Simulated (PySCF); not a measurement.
PySCF input:

```python
from pyscf import gto, scf, dft

mol = gto.M(
    atom='''
    C    -1.16288243   -0.16046339   -0.48978034
    C     0.27859612   -0.13997124   -0.19633889
    Cl    0.91530387    1.56612668   -0.20792703
    Cl    1.11900840   -1.07001425   -1.47020717
    Cl    0.64798269   -0.85273675    1.40864495
    Cl   -2.28122760    0.48689446    0.59856049
    H    -1.51242710   -0.41198434   -1.47749531
    ''',
    basis='def2-tzvpd',
    charge=0,
    spin=1,
    verbose=4,
)

mf = dft.UKS(mol, xc='tpssh').density_fit(auxbasis='def2-universal-jkfit')
mf.grids.level = 3
mf.conv_tol = 1e-9
mf.max_cycle = 100
mf.max_memory = 1500
mf.kernel()
if not mf.converged:
    mf = mf.newton()
    mf.kernel(mf.make_rdm1())
for _ in range(2):
    mo, _, stable, _ = mf.stability(return_status=True)
    if stable:
        break
    mf.kernel(mf.make_rdm1(mo, mf.mo_occ))
mf.analyze()
```

Which total energy does the run end on?

-1917.69320 Eh (TPSSh/def2-TZVPD).

It need not be the lowest isomer of its formula.
